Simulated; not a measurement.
Species: Ra35+. Configuration: [Kr] 4d10 4f7. All-electron calculation, scalar-relativistic Kohn-Sham, PBE, spin-polarised, spherical densities, finite nucleus; open shells are filled with parallel spins first (spin-orbit coupling, left out, can overturn this in heavy ions); Fermi nuclear charge, rms radius 5.7211 fm. Program: a radial shooting solver on a logarithmic mesh with Libxc functionals. Some entries of the table are withheld. Estimate them.

orbital,occ.,eigenvalue (hartree),<r^2> (bohr^2)
1s down,1,-3873.207,0.0002963
1s up,1,-3873.206,0.0002963
2s up,1,-749.9100,0.004452
2s down,1,-749.8968,0.004452
2p up,3,-639.5511,0.003895
2p down,3,-639.5399,0.003894
3s up,1,-220.6253,0.02838
3s down,1,-220.2667,0.02832
3p up,3,-189.5521,0.02990
3p down,3,-189.1780,0.02982
3d up,5,-160.7940,0.02477
3d down,5,-160.5071,0.02469
4s up,1,-85.81619,0.1244
4s down,1,-85.30069,0.1248
4p up,3,-75.14381,0.1400
4p down,3,-74.66256,0.1405
4d up,5,(1),0.1461
4d down,5,(2),0.1469
4f up,7,-52.59143,(3)
4f down,0,-52.03658,(4)
5s up,0,-44.25726,(5)
5s down,0,-44.02469,(6)
5p up,0,-39.97167,0.4729
5p down,0,-39.76458,0.4758

Answer. 
(1) 4d up eigenvalue (hartree): -64.01865
(2) 4d down eigenvalue (hartree): -63.54015
(3) 4f up <r^2> (bohr^2): 0.1318
(4) 4f down <r^2> (bohr^2): 0.1331
(5) 5s up <r^2> (bohr^2): 0.4171
(6) 5s down <r^2> (bohr^2): 0.4197

Time and hardware: the run behind this took 0.21 s (wall time) on one thread (processor not recorded).
